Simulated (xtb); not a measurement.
IPb (SMILES [I][Pb]), doublet, from a rough starting geometry (GFN-xTB shapes and energies of metal compounds can be far from the true ones) (the spin is typed, not shown lowest).

xtb was given this input:
```
$ xtb mol.xyz --gfn 2 --uhf 1 --opt vtight --json

# file mol.xyz
2

Pb    -0.87900410    -0.68114353    -0.75122692
I      0.94915609     0.69122133     0.78617498
```

What is the computed total energy at the end of the optimisation (GFN2-xTB in xtb 6.7.1)?

-6.1462 Eh

Give the dipole moment at the level GFN2-xTB.

7.93 D
